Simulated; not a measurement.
The numbers below are computed, except where a source is named.
Ionisation ladder of arsenic, from As I to As XXII. Each ion is in the ground configuration listed by NIST, and IE = E(next ion) - E(this ion). Level of theory: scalar-relativistic Kohn-Sham, PBE, spin-unpolarised, spherical densities, point nucleus (a radial shooting solver on a logarithmic mesh with Libxc functionals).

species       configuration  E (hartree)  IE, Delta-SCF (eV)  <r> HOMO (bohr)  IE, NIST (eV)       kind  error (eV)
As I      [Ar] 3d10 4s2 4p3  -2260.80654               9.149             2.55          9.789       exp.      -0.639
As II     [Ar] 3d10 4s2 4p2  -2260.47031              17.918             2.31         18.589       exp.      -0.671
As III    [Ar] 3d10 4s2 4p1  -2259.81182              27.703             2.15          28.35       exp.      -0.646
As IV         [Ar] 3d10 4s2  -2258.79374              50.648             1.74           50.2       exp.      +0.498
As V          [Ar] 3d10 4s1  -2256.93248              63.503             1.68           62.8       exp.      +0.733
As VI             [Ar] 3d10  -2254.59877              121.62            0.661          121.2       exp.        +0.4
As VII             [Ar] 3d9  -2250.12930              151.86            0.634            147     theory        +4.9
As VIII            [Ar] 3d8  -2244.54850              184.14            0.611            180     theory        +4.1
As IX              [Ar] 3d7  -2237.78145              218.35            0.590            213     theory        +5.4
As X               [Ar] 3d6  -2229.75715              254.41            0.571            247     theory        +7.4
As XI              [Ar] 3d5  -2220.40775              292.25            0.554            296     theory        -3.8
As XII             [Ar] 3d4  -2209.66791              331.80            0.538            333     theory        -1.2
As XIII            [Ar] 3d3  -2197.47447              373.02            0.524            375     theory        -2.0
As XIV             [Ar] 3d2  -2183.76617              415.86            0.510            418     theory        -2.1
As XV              [Ar] 3d1  -2168.48356              460.27            0.498            460     theory        +0.3
As XVI                 [Ar]  -2151.56895              591.17            0.526            588  semi-emp.        +3.6
As XVII        [Ne] 3s2 3p5  -2129.84383              634.36            0.519            629  semi-emp.        +5.6
As XVIII       [Ne] 3s2 3p4  -2106.53160              678.28            0.512            673  semi-emp.        +5.4
As XIX         [Ne] 3s2 3p3  -2081.60533              722.86            0.505            729  semi-emp.        -6.0
As XX          [Ne] 3s2 3p2  -2055.04064              768.01            0.498            774  semi-emp.        -6.0
As XXI         [Ne] 3s2 3p1  -2026.81665              813.60            0.492            814  semi-emp.        -0.4
As XXII            [Ne] 3s2  -1996.91753              913.56            0.498            912  semi-emp.        +1.9

Reference values: NIST Atomic Spectra Database (exp. = measured, semi-emp. = semi-empirical, theory = theoretical value adopted there). Errors are taken from the NIST values before rounding. The ionisation energy per charge of the ion left behind rises most, in proportion, at As VI ([Ar] 3d10), from 12.701 to 20.270 eV. Against the entries that are not theoretical the mean signed error is -0.7 % and the largest -6.5 %. Spin polarisation and multiplet splitting are left out, so open shells lie too high by an amount that depends on their filling.

Beside tabulated values, note that spin-unpolarised runs miss the spin-polarisation part of the exchange energy of open shells.

Run times: 23 timed runs behind this took 0.05 to 0.11 s of wall time each (median 0.08 s), on one thread (processor not recorded).
